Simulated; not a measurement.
Reaction (ligand exchange at the Si–C bond): `C=C[Si](N)(O)[SiH3]` + NH₃ → `N[Si](N)(O)[SiH3]` + `C=C`

Program: an electronic-structure code. Geometries: PBE0-D4/def2-TZVP. ΔE: electronic, gas phase. CCSD(T)/CBS adds triple-zeta CCSD(T) − MP2 to the extrapolated MP2 energy (def2 sets, frozen cores). This one scheme is used for every species. Each species was taken in one conformer, which may not be the lowest.

`C=C[Si](N)(O)[SiH3]`:

Cartesian coordinates in Å:
```
C 1.404 1.192 -1.670
C 0.406 1.227 -0.789
Si -0.334 -0.311 -0.048
N -2.027 -0.060 -0.055
O 0.202 -1.640 -0.876
Si 0.365 -0.707 2.151
H 1.844 2.094 -2.088
H 1.830 0.250 -2.004
H 0.031 2.199 -0.473
H -2.480 0.532 -0.732
H -2.674 -0.674 0.409
H -0.101 -1.733 -1.782
H -0.509 -1.724 2.804
H 0.273 0.548 2.947
H 1.770 -1.193 2.205
```

NH₃:

Cartesian coordinates in Å:
```
N 0.178 -0.072 -0.207
H 0.587 0.610 0.421
H -0.676 0.333 -0.570
H -0.088 -0.871 0.356
```

`N[Si](N)(O)[SiH3]`:

Cartesian coordinates in Å:
```
N -0.663 -1.267 -1.189
Si -0.399 0.039 -0.103
N -0.105 1.371 -1.132
O -1.712 0.086 0.898
Si 1.396 -0.105 1.396
H -0.017 -1.416 -1.949
H -1.005 -2.143 -0.830
H 0.270 2.237 -0.781
H -0.638 1.505 -1.977
H -2.573 0.118 0.473
H 1.645 1.190 2.093
H 1.155 -1.147 2.433
H 2.646 -0.468 0.668
```

`C=C`:

```xyz
6

C    -0.090   -0.269   -0.597
C     0.090    0.269    0.597
H    -0.501   -1.266   -0.717
H     0.165    0.264   -1.507
H     0.501    1.266    0.717
H    -0.165   -0.264    1.507
```

| species | CCSD(T)/CBS(def2) energy (Eh) |
| --- | --- |
| `C=C[Si](N)(O)[SiH3]` | -789.62126 |
| NH₃ | -56.50880 |
| `N[Si](N)(O)[SiH3]` | -767.67217 |
| `C=C` | -78.48111 |

Task: Work out ΔE.

Result: ΔE = (-767.67217) + (-78.48111) − (-789.62126) − (-56.50880) = -0.02322 Eh = -61.0 kJ/mol.

Largest T1 diagnostic among the species: 0.012.

The D4 term adds +5.1 kJ/mol with B3LYP and +3.2 kJ/mol with PBE0; it sums over pairs of atoms, weighted by their polarisabilities, and B3LYP, whose exchange is more repulsive, gets the larger term. In def2-TZVPP, CCSD(T) changes the Hartree–Fock value by +12.6 kJ/mol (the triples alone add +2.5 kJ/mol) and MP2 changes it by +13.5 kJ/mol.

B3LYP here is the variant with VWN-RPA as its local correlation; programs differ in this.

Wall times of runs on species here (4 to 15 atoms): PBE0-D4/def2-TZVPP single point (4 runs), 0.46 to 2.5 s each on 2 threads, plus one NVIDIA H100 GPU for 2 of the runs; CCSD(T)/def2-TZVPP single point (4 runs), 1.6 to 10 s each on 2 threads, plus one NVIDIA H100 GPU for 2 of the runs; PBE0-D4/def2-TZVP vibrational analysis (2 runs), 7.5 to 12 s each on 2 threads; PBE0-D4/def2-TZVP relaxation (4 runs), 2.4 to 34 s each on 2 threads, plus one NVIDIA H100 GPU for 2 of the runs. The processor was AMD EPYC 7R13. The hosts and some GPUs were shared, so the times are rough. The program was a development build.
